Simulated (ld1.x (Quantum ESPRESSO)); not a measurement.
## nickel: RRKJ pseudisation with PBEsol, scalar-relativistic reference atom.

Ni (Z = 28), norm-conserving RRKJ (Kleinman–Bylander form), made with ld1.x (Quantum ESPRESSO) 7.5 (PBEsol, scalar-relativistic). Core [Ne] 3s2, reference 3p6 3d8 4s1 4p1. Waves: 4s (bound): rc 1.85 bohr; 3p (bound): rc 0.70 bohr; 3d (bound): rc 1.45 bohr. Local part: the d channel. Core correction: none.

Occupied shells without a wave of their own: 4p. They enter only through the test configuration that unscreens the potential.

All-electron outer shells of the reference configuration (PBEsol, scalar-relativistic, ld1.x):

| shell | level (eV) | outermost node (bohr) | outermost maximum (bohr) |
| --- | --- | --- | --- |
| 2p | -846.04 | – | 0.16 |
| 3s | -112.75 | 0.30 | 0.64 |
| 3p | -73.24 | 0.27 | 0.65 |
| 3d | -10.83 | – | 0.63 |
| 4s | -6.89 | 0.92 | 2.18 |
| 4p | -2.11 | 1.00 | 3.02 |

Does this generation succeed?

No. ld1.x (Quantum ESPRESSO) 7.5 stopped with "compute_phi: phi has nodes before r_c": the RRKJ expansion in Bessel functions gave a pseudo-wave with a node inside its radius. Before that it printed "This function has    1 nodes for 0 < r <    1.855".

Time and hardware: the run behind this lasted 0.7 s of wall time on one thread (processor not recorded).
